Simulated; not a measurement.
All-electron atom: Pd in [Kr] 4d10. Method: scalar-relativistic Kohn-Sham, PBE, spin-polarised, spherical densities, finite nucleus; Fermi nuclear charge, rms radius 4.5318 fm; computed with a radial shooting solver on a logarithmic mesh with Libxc functionals.

Unscreened Slater integrals over Kohn-Sham orbitals (hartree). They are taken over the spin-up orbitals. Empty in this configuration: 5s.

F0(4d,4d): 0.58352
F2(4d,4d): 0.27767
F4(4d,4d): 0.17776
F0(4d,4p): 0.69009
F2(4d,4p): 0.32400
G1(4d,4p): 0.40113
G3(4d,4p): 0.24265
F0(4d,4s): 0.71158
G2(4d,4s): 0.28804
F0(4d,3d): 0.82098
F2(4d,3d): 0.14312
F4(4d,3d): 0.061216
G0(4d,3d): 0.043870
G2(4d,3d): 0.050345
G4(4d,3d): 0.038170
F0(4d,5s): 0.32817
G2(4d,5s): 0.059583
F0(4p,4p): 0.86257
F2(4p,4p): 0.45099
F0(4p,4s): 0.90269
G1(4p,4s): 0.61105
F0(4p,3d): 1.1213
F2(4p,3d): 0.26162
G1(4p,3d): 0.082535
G3(4p,3d): 0.080377
F0(4p,5s): 0.34297
G1(4p,5s): 0.015740
F0(4s,4s): 0.94948
F0(4s,3d): 1.2126
G2(4s,3d): 0.097742
F0(4s,5s): 0.34509
G0(4s,5s): 0.010003
F0(3d,3d): 2.5431
F2(3d,3d): 1.2636
F4(3d,3d): 0.80536
F0(3d,5s): 0.35835
G2(3d,5s): 0.0049552
F0(5s,5s): 0.26281

The calculation behind this needed 0.31 s on one thread of Arm Neoverse N1. The host was shared, so the time is rough.
